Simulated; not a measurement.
**Reading a saddle point**

A first-order saddle point of GeSiH4F2, singlet, PBE0-D4/def2-TZVP, with one imaginary mode of 575i cm⁻¹:

```xyz
8
angstrom
Ge -0.8426 -0.1103 0.7492
Si 0.6392 0.5637 -1.0651
H 0.7219 -0.7691 0.0452
F 2.1108 1.0773 -0.6917
F 0.8436 -0.3663 -2.3549
H -1.0861 -1.5758 1.1732
H -2.2147 0.4490 0.3086
H -0.1722 0.7316 1.8354
```

Basis: def2-TZVPP and def2-QZVPP; cores frozen in the correlated methods. Filled d shells of the heavier atoms are correlated. The def2 sets are not built for correlating such inner shells, so the correlated values are less sure here. Extrapolation: Hartree–Fock as exp(−7.88 √X), correlation as X^−2.97.

Problem. Which contacts change along the imaginary mode, and what lies on either side? (A judgement: the text doesn't fix the answer.)

Solution. By the calculation: The step is GeSiH₄F₂ ([F][SiH]([F])[GeH3]) → GeH₄ + SiF₂, with the molecules in contact on both sides. Shortening one way: Ge1–H3; lengthening the same way: Ge1–Si2, Si2–H3.
| pair | one side (Å) | saddle (Å) | other side (Å) |
| --- | --- | --- | --- |
| Ge1–H3 | 3.30 | 1.84 | 1.56 |
| Ge1–Si2 | 2.38 | 2.44 | 3.60 |
| Si2–H3 | 1.48 | 1.74 | 2.35 |

Problem. Which side is lower, and how far does the saddle lie above each? (To be estimated.)

Solution. The calculation gives: The side with Ge1–Si2, Si2–H3 short is lower by 34.10 kcal/mol; the saddle lies 66.47 kcal/mol above it and 32.37 kcal/mol above the other (CCSD(T) at an estimated basis limit (MP2 extrapolated from triple and quadruple zeta, plus CCSD(T) − MP2 in triple zeta); electronic energies).

The T1 diagnostic stays at or below 0.014. The restricted Hartree–Fock reference is unstable towards an unrestricted one at one or more of these structures.

Losses and insertions of silylenes and their heavier kin drive the gas-phase chemistry of silicon and germanium vapour deposition.

Labels in which every atom is bracketed show which atoms are joined, not bond orders.

For scale, one of the runs: CCSD(T)/def2-TZVPP, 208 basis functions, launched by `dft run in.yaml --threads 4 --pin off --events-out ev --progress --plain --max-ram 9574MiB`. Time: 87 s of wall clock on 4 CPU threads of an Arm Neoverse V2; the host was shared. Peak host memory: 2.9 GiB.
